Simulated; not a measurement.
`O[SiH2]C[SiH](O)F` + `CS[S][GeH3]` → `O[SiH](F)[S][GeH3]` + `CSC[SiH2]O`  (redistribution)

Calculated with an electronic-structure code (gas phase, PBE0-D4/def2-TZVP geometries, no zero-point term in ΔE). CBS: MP2 limit from def2 TZ/QZ plus the TZ coupled-cluster correction, frozen cores. For Ge outer-core shells are correlated without core-valence functions, which leaves a few kJ/mol of doubt a bond. Scalar relativity is left out up to krypton. Each species was taken in one conformer, which may not be the lowest.

```tsv
species	CCSD(T)/CBS(def2) energy (Eh)
`O[SiH2]C[SiH](O)F`	-870.76170
`CS[S][GeH3]`	-2913.33841
`O[SiH](F)[S][GeH3]`	-2941.10924
`CSC[SiH2]O`	-842.99863
```

Question: Work out ΔE.

Answer: ΔE = (-2941.10924) + (-842.99863) − (-870.76170) − (-2913.33841) = -0.00776 Eh = -4.9 kcal/mol.

Largest T1 diagnostic among the species: 0.012.

From PBE to PBE0 (25 % exact exchange), in def2-TZVPP and without D4, ΔE moves by −1.0 kcal/mol.

Wall times of runs on species here: CCSD(T)/def2-TZVPP single point (4 runs), 8.5 s to 4.8 min each. They ran on 2 to 4 threads of various AMD EPYC, Arm Neoverse and Intel Xeon processors, plus one NVIDIA H100 GPU for one of the runs. Shared hosts and GPUs; development build.
